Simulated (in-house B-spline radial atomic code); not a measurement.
**Response and correlation of Ra**

Closed shell [Rn] 7s2. Computed with a B-spline radial code for spherical atoms: Dirac-Hartree-Fock, relativistic RPA (time-dependent Dirac-Hartree-Fock) for the response and second-order many-body perturbation theory for correlation, no-pair Dirac-Coulomb Hamiltonian, finite nucleus.

Command:
```bash
python run_mb.py task.json out
```
Settings (nuclear radius in fm, box in bohr, cutoff in hartree):
```
basis_form          2
Z                   88
core_configuration  [Rn] 7s2
rms_radius          5.7211
mass_number         226
speed_of_light      137.036
box_radius          45.0
lmax                7
intervals           67
virtual_cutoff      193600.0
```

Cost of the run: 36 s on 1 thread of Arm Neoverse N1, with other jobs on the host.

```json
{"multipole (bohr³, bohr⁵, bohr⁷)": "dipole", "uncoupled": "204.22", "coupled RPA": "?"}
{"multipole (bohr³, bohr⁵, bohr⁷)": "quadrupole", "uncoupled": "4695.6", "coupled RPA": "8984.6"}
{"multipole (bohr³, bohr⁵, bohr⁷)": "octupole", "uncoupled": "193340", "coupled RPA": "315970"}
```

(1) What is the coupled dipole polarisability?

(2) Which subshells carry the dipole polarisability?

(3) What does the dipole shielding factor come to?

Dipole polarisability at imaginary frequency:

```tsv
u (Eh)	α(iu) (bohr³)
0	297
0.05	225.1
0.15	86.31
0.3	34.83
0.5	18.39
1	7.822
2	3.074
5	0.7999
```

(4) What dispersion coefficients follow for two such atoms?

(5) How good is RPA here?

Lowest J = 1 odd-parity excitations:

```
energy (eV)  oscillator strength  leading channel  weight
    0.38228             0.000963     7s1/2 → p1/2   0.758
     2.3593                 1.96     7s1/2 → p3/2   0.763
     3.1848             0.000337     7s1/2 → p1/2    0.83
     3.3909                 0.18     7s1/2 → p3/2   0.828
     3.7726             0.000221     7s1/2 → p1/2   0.852
     3.8662                0.058     7s1/2 → p3/2   0.851
     4.1997             0.000324     7s1/2 → p1/2   0.867
```

For an outer ns² shell RPA puts the lowest triplet far too low, and second order misses the ns²-np² near-degeneracy.

Second-order correlation energy by the highest angular momentum of the excited pair (hartree): s -0.03754, p -0.3216, d -0.9502, f -1.957, g -1.601, h -0.5804, i -0.2674, k -0.1345.

(6) What is the second-order correlation energy at the partial-wave limit?

Results:

(1) 297.01 atomic units, +45 % against the uncoupled value.

(2) 7s1/2 102.7 %, 6p3/2 -1.9 %, 6p1/2 -0.6 %.

(3) The dipole shielding factor is 0.994, against the exact N/Z = 88/88 = 1.000 of the non-relativistic theorem.

(4) C6 = (3/π)∫α(iu)²du = 6267 hartree·bohr⁶ and C8 = 971000 hartree·bohr⁸.

(5) The recommended dipole polarisability is 246 bohr³ (Schwerdtfeger and Nagle, table of static dipole polarizabilities (2023 update)); RPA is off by +21 %, the part due to correlation beyond RPA.

(6) The listed waves sum to -5.849 hartree; extrapolating the increments as (l + 1/2)⁻⁴ gives -6.124 hartree, -1.89 eV per electron.
